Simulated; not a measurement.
Values are calculated unless marked as measured or tabulated.
Ionisation of the mendelevium ion Md89+, [Ne] 3s2, to Md90+, [Ne] 3s1, under several functionals. Scalar-relativistic Kohn-Sham, spin-polarised, spherical densities, point nucleus; open shells are filled with parallel spins first (spin-orbit coupling, left out, can overturn this in heavy ions); a radial shooting solver on a logarithmic mesh with Libxc functionals.

| functional | E(Md89+) (hartree) | Exc (hartree) | IE (eV) | -e(HOMO) (eV) | <r> HOMO (bohr) | IE error (eV) |
|---|---|---|---|---|---|---|
| BP86 | -23739.7364 | -226.5353 | 15321.3 | 15243.1 | 0.1195 | +121.3 |
| LDA (Slater exchange, Perdew-Wang correlation) | -23720.5075 | -207.5764 | 15313.7 | 15236.2 | 0.1196 | +113.7 |
| LDA (Slater exchange, Perdew-Zunger correlation) | -23720.5170 | -207.5859 | 15313.8 | 15236.2 | 0.1196 | +113.8 |
| PBEsol | -23730.4147 | -217.3577 | 15315.9 | 15237.9 | 0.1196 | +115.9 |
| PBE | -23737.5887 | -224.4260 | 15321.8 | 15241.2 | 0.1196 | +121.8 |
| exchange-only LDA | -23718.6908 | -205.7614 | 15309.6 | 15232.7 | 0.1196 | +109.6 |
| exchange-only PBE | -23737.1048 | -223.9356 | 15320.7 | 15239.9 | 0.1196 | +120.7 |
| exchange-only B88 | -23738.4393 | -225.2434 | 15319.3 | 15241.7 | 0.1196 | +119.3 |

NIST Atomic Spectra Database: 15200 eV (theoretical). Closest: exchange-only LDA. The Delta-SCF values span 12.19 eV, the total energies 21.05 hartree. The highest occupied level is 3s.

Timing: 16 timed runs behind this took 0.07 to 0.09 s of wall time each (median 0.08 s), on one thread (processor not recorded).
